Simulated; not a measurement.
The same redistribution along the group Mg, Zn, Cd.

Program: an electronic-structure code. Geometries: PBE0-D4/def2-TZVP. ΔE: electronic, gas phase. CBS: MP2 limit from def2 TZ/QZ plus the TZ coupled-cluster correction, frozen cores. DFT in def2-TZVPP. def2 core potentials past Kr. For Br, Cd, Mg outer-core shells are correlated without core-valence functions, which leaves a few kJ/mol of doubt a bond. Scalar relativity is left out up to krypton. Each species was taken in one conformer, which may not be the lowest.

| reaction | B2PLYP (eV) | ωB97M-V (eV) | MP2/CBS(def2) (eV) | PBE0-D4 (eV) | CCSD(T)/CBS(def2) (eV) |
| --- | --- | --- | --- | --- | --- |
| `[CH3][Mg][Br]` + `N[SiH2]CCl` → `[CH3][Mg][NH2]` + `ClC[SiH2]Br` | 1.24 | 1.24 | 1.16 | 1.24 | 1.19 |
| `[CH3][Zn][Br]` + `N[SiH2]CCl` → `[CH3][Zn][NH2]` + `ClC[SiH2]Br` | 1.07 | 1.09 | 0.99 | 1.07 | 1.06 |
| `[CH3][Cd][Br]` + `N[SiH2]CCl` → `[CH3][Cd][NH2]` + `ClC[SiH2]Br` | 1.31 | 1.33 | 1.22 | 1.30 | 1.28 |

Largest T1 diagnostic: 0.014, for `[CH3][Zn][NH2]`.

Wall-clock times of runs on species here: CCSD(T)/def2-TZVPP single point (6 runs), 38 to 99 s each. They ran on 2 to 4 threads of Arm Neoverse V1 or Intel Xeon 6975P-C (where recorded). Some shared hosts; development build.
